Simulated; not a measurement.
Results of a calculation; reference values are marked as such.
Q: The mean radii <r> (bohr) of the occupied orbitals of an atom or ion are listed with their occupations. Level of theory: scalar-relativistic Kohn-Sham, PBEsol, spin-polarised, spherical densities, finite nucleus; Fermi nuclear charge, rms radius of each element as measured or else 0.836 A^(1/3) + 0.57 fm (a radial shooting solver on a logarithmic mesh with Libxc functionals).

| orbital | occ. | <r> |
|---|---|---|
| 1s down | 1 | 0.01260 |
| 1s up | 1 | 0.01260 |
| 2s up | 1 | 0.05286 |
| 2s down | 1 | 0.05286 |
| 2p up | 3 | 0.05000 |
| 2p down | 3 | 0.05000 |
| 3s up | 1 | 0.1365 |
| 3s down | 1 | 0.1365 |
| 3p up | 3 | 0.1420 |
| 3p down | 3 | 0.1420 |
| 3d up | 5 | 0.1295 |
| 3d down | 5 | 0.1295 |
| 4s up | 1 | 0.2939 |
| 4s down | 1 | 0.2939 |
| 4p up | 3 | 0.3188 |
| 4p down | 3 | 0.3188 |
| 4d up | 5 | 0.3298 |
| 4d down | 5 | 0.3298 |
| 4f up | 7 | 0.3213 |
| 4f down | 7 | 0.3212 |
| 5s up | 1 | 0.6004 |
| 5s down | 1 | 0.5992 |
| 5p up | 3 | 0.6770 |
| 5p down | 3 | 0.6754 |
| 5d up | 5 | 0.7791 |
| 5d down | 5 | 0.7777 |
| 6s up | 1 | 1.253 |
| 6s down | 1 | 1.263 |
| 6p up | 3 | 1.485 |
| 6p down | 3 | 1.501 |
| 5f up | 5 | 1.035 |

Name the element and its charge. Open shells, if any, are filled with parallel spins first.

A: Z = 97, berkelium, charge +6: Bk6+ in [Rn] 5f5. The 1s radius gives Z: for a bare nucleus <r> = (2 gamma + 1)/(2Z) with gamma = sqrt(1 - (Z/c)^2), 0.01244 bohr for Z = 97, and screening makes it slightly larger (0.01260 here). The occupations add up to 91, and the charge is Z minus that.

Timing: the calculation behind this needed 0.33 s (wall time) on one thread (processor not recorded).
